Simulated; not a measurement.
Reactions of F3GaH2OSi, SMILES `[OH][GaH][Si](F)(F)F`.

Isolated molecules relaxed with PBE0-D4/def2-TZVP; ΔE leaves out vibrations. CBS: MP2 limit from def2 TZ/QZ plus the TZ coupled-cluster correction, frozen cores. This one scheme is used for every species. DFT in def2-TZVPP. For Ga outer-core shells are correlated without core-valence functions, which leaves a few kJ/mol of doubt a bond. Scalar relativity is left out up to krypton. One conformer a species, not always the lowest.

```
                                                                      reaction  r2SCAN-D4 (kJ/mol)  MP2/CBS(def2) (kJ/mol)  CCSD(T)/CBS(def2) (kJ/mol)
                  `[OH][GaH][Si](F)(F)F` + H–F → `F[Si](F)(F)F` + `[OH][GaH2]`                -144                    -143                        -140
`[OH][GaH][Si](F)(F)F` + `N[SiH](O)O` → `O[SiH](O)N[Si](F)(F)F` + `[OH][GaH2]`                 -83                     -86                         -82
                 `[OH][GaH][Si](F)(F)F` + H₂S → `[OH][GaH][SH]` + `F[SiH](F)F`                 -93                    -104                         -95
          `[OH][GaH][Si](F)(F)F` + `C=NC` → `C=N[CH2][GaH][OH]` + `F[SiH](F)F`                  14                      -1                           7
`[OH][GaH][Si](F)(F)F` + `O[SiH](O)O` → `O[SiH](O)O[Si](F)(F)F` + `[OH][GaH2]`                -128                    -132                        -130
                `[OH][GaH][Si](F)(F)F` + NH₃ → `[NH2][GaH][OH]` + `F[SiH](F)F`                 -34                     -52                         -44
                            `[OH][GaH][Si](F)(F)F` → `[OH][GaH][F]` + `F[Si]F`                 230                     223                         216
                     `[OH][GaH][Si](F)(F)F` + H₂ → `F[SiH](F)F` + `[OH][GaH2]`                 -11                     -17                         -16
                  `[OH][GaH][Si](F)(F)F` + NH₃ → `N[Si](F)(F)F` + `[OH][GaH2]`                 -69                     -73                         -68
             `[OH][GaH][Si](F)(F)F` + `C=S` → `[OH][GaH][CH]=S` + `F[SiH](F)F`                   9                      -7                           0
```

Largest T1 diagnostic: 0.016, for `C=S`.

Wall-clock times of runs on species here (2 to 12 atoms): PBE0-D4/def2-TZVPP single point (21 runs), 0.05 to 9 s each on 2 to 4 threads, plus one NVIDIA H100 GPU for 2 of the runs; PBE0-D4/def2-TZVP vibrational analysis (20 runs), 0.15 s to 5.5 min each on 2 to 4 threads, plus one NVIDIA H100 GPU for 2 of the runs. They ran on various AMD EPYC, Arm Neoverse and Intel Xeon processors (where recorded). Some hosts and some GPUs were shared, so the times are rough. The program was a development build.
